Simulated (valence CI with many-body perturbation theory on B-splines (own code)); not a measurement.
# Level structure of At53+

Level of theory: valence CI with perturbative core correlation (CI+MBPT): four valence electrons over a frozen Dirac-Fock core [Ar] 3d10, radial functions for each j: 11 s, 11 p, 9 d, 7 f, 5 g, 2 h, 1 i, with the one-electron correlation potential Σ1, the two-electron term Σ2, the three-electron term Σ3, Breit, model QED; selected CI, second order for the rest (own B-spline code, finite nucleus).

No measured spectrum was set against this ion. As an estimate, large intervals hold to a few tenths of a per cent, small ones and those within an open d or f shell to about a per cent.

Levels 1 to 45 of 72, with energies above the lowest level, (4s^2 4p1/2^2) J=0. "Leading %" is the weight of the configuration and term that name the level; weights of strongly mixed levels are sums over their largest components and can fall short. In the jj column 3d3/2^4 stands for four electrons in 3d with j = 3/2. Lifetimes count E1, E2, E3, M1 and M2 decay at the calculated energies, and are blank where another channel may lead or the interval is too uncertain; long ones can be off by a factor of two.

```csv
No.,Configuration,Term,J,E (Ry),Leading %,Leading jj,Lifetime,g
1,4s2 4p2,3P,0,0.000,69,4s^2 4p1/2^2 (100 %),,
2,4s2 4p2,3P,1,14.494,100,4s^2 4p1/2 4p3/2 (100 %),20.9 ns,1.495
3,4s2 4p2,1D,2,14.876,64,4s^2 4p1/2 4p3/2 (99 %),350 ns,1.168
4,4s 4p3,3P°,2,23.749,47,4s 4p1/2^2 4p3/2 (98 %),25.9 ps,1.533
5,4s 4p3,3D°,1,25.058,33,4s 4p1/2^2 4p3/2 (94 %),888 fs,1.094
6,4s2 4p 4d,3F°,2,28.632,75,4s^2 4p1/2 4d3/2 (99 %),35.0 ps,0.757
7,4s2 4p2,3P,2,29.664,64,4s^2 4p3/2^2 (99 %),7.20 ns,1.318
8,4s2 4p 4d,3D°,1,30.324,50,4s^2 4p1/2 4d3/2 (94 %),229 fs,0.847
9,4s2 4p2,1S,0,30.490,68,4s^2 4p3/2^2 (99 %),6.62 ns,
10,4s2 4p 4d,3P°,2,32.585,46,4s^2 4p1/2 4d5/2 (96 %),1.69 ps,1.294
11,4s2 4p 4d,3F°,3,32.667,51,4s^2 4p1/2 4d5/2 (98 %),2.33 ps,1.112
12,4s 4p3,3D°,2,37.922,49,4s 4p1/2 4p3/2^2 (96 %),1.75 ps,1.543
13,4s 4p2 4d,3D,1,37.995,44,4s 4p1/2^2 4d3/2 (99 %),11.1 ps,0.446
14,4s 4p2 4d,3D,2,38.336,30,4s 4p1/2^2 4d3/2 (97 %),11.1 ps,1.135
15,4s 4p3,3D°,3,38.712,96,4s 4p1/2 4p3/2^2 (96 %),2.30 ps,1.319
16,4s 4p3,3P°,0,39.221,96,4s 4p1/2 4p3/2^2 (96 %),1.24 ps,
17,4s 4p3,3P°,1,39.894,44,4s 4p1/2 4p3/2^2 (95 %),712 fs,1.294
18,4s 4p3,1D°,2,40.043,70,4s 4p1/2 4p3/2^2 (92 %),502 fs,1.085
19,4s 4p3,3S°,1,40.173,36,4s 4p1/2 4p3/2^2 (98 %),387 fs,1.350
20,4s 4p2 4d,3D,3,41.725,35,4s 4p1/2^2 4d5/2 (97 %),2.07 ps,1.347
21,4s 4p2 4d,3F,2,42.437,27,4s 4p1/2^2 4d5/2 (95 %),1.98 ps,1.030
22,4s2 4p 4d,3D°,2,44.568,49,4s^2 4p3/2 4d3/2 (91 %),261 fs,1.050
23,4s2 4p 4d,3P°,1,44.734,55,4s^2 4p3/2 4d3/2 (95 %),304 fs,1.109
24,4s2 4p 4d,3F°,3,44.736,46,4s^2 4p3/2 4d3/2 (95 %),361 fs,1.092
25,4s2 4p 4d,3P°,0,44.743,95,4s^2 4p3/2 4d3/2 (95 %),321 fs,
26,4s2 4p 4d,3F°,4,46.770,99,4s^2 4p3/2 4d5/2 (99 %),15.6 ns,1.244
27,4s2 4p 4d,3P°,2,47.201,44,4s^2 4p3/2 4d5/2 (96 %),3.16 ps,1.242
28,4s2 4p 4f,3G,3,47.899,70,4s^2 4p1/2 4f5/2 (96 %),3.01 ps,0.820
29,4s2 4p 4d,3D°,3,48.356,60,4s^2 4p3/2 4d5/2 (95 %),799 fs,1.199
30,4s2 4p 4f,3F,2,48.441,46,4s^2 4p1/2 4f5/2 (96 %),2.79 ps,0.875
31,4s2 4p 4d,1P°,1,48.633,63,4s^2 4p3/2 4d5/2 (97 %),1.28 ps,1.071
32,4s2 4p 4f,3D,3,49.163,50,4s^2 4p1/2 4f7/2 (96 %),3.03 ps,1.197
33,4s2 4p 4f,3G,4,49.180,42,4s^2 4p1/2 4f7/2 (97 %),4.20 ps,1.082
34,4p4,3P,2,49.252,59,4p1/2^2 4p3/2^2 (87 %),580 fs,1.300
35,4p4,1S,0,49.955,56,4p1/2^2 4p3/2^2 (87 %),620 fs,
36,4s 4p2 4d,5D,0,51.687,83,4s 4p1/2 4p3/2 4d3/2 (96 %),7.30 ps,
37,4s 4p2 4d,5D,1,51.708,52,4s 4p1/2 4p3/2 4d3/2 (99 %),11.2 ps,1.141
38,4s 4p2 4d,5F,2,51.756,43,4s 4p1/2 4p3/2 4d3/2 (95 %),2.71 ps,1.089
39,4s 4p2 4d,5F,3,52.014,43,4s 4p1/2 4p3/2 4d3/2 (96 %),9.36 ps,1.139
40,4s 4p2 4d,3G,4,52.760,30,4s 4p1/2 4p3/2 4d3/2 (92 %),17.7 ps,1.171
41,4s 4p2 4d,3F,2,53.379,65,4s 4p1/2 4p3/2 4d3/2 (92 %),639 fs,0.914
42,4s 4p2 4d,3D,3,53.677,31,4s 4p1/2 4p3/2 4d3/2 (90 %),336 fs,1.293
43,4s 4p2 4d,3P,1,53.739,23,4s 4p1/2 4p3/2 4d3/2 (97 %),342 fs,1.452
44,4s 4p2 4d,3D,2,53.794,29,4s 4p1/2 4p3/2 4d3/2 (93 %),287 fs,1.395
45,4s 4p2 4d,3D,1,53.952,39,4s 4p1/2 4p3/2 4d3/2 (96 %),396 fs,1.077
```

The ionisation energy to 4s2 4p 2P°_1/2 of the next ion comes out as 3314.3 eV (NIST: 3312 ± 5 eV (theoretical)). All 72 levels together are meant to be complete up to 59.652 Ry.

The calculation behind this took 5.5 min of wall time on one thread of Intel Xeon Platinum 8259CL (Skylake/Cascade Lake). The host was shared with other jobs.
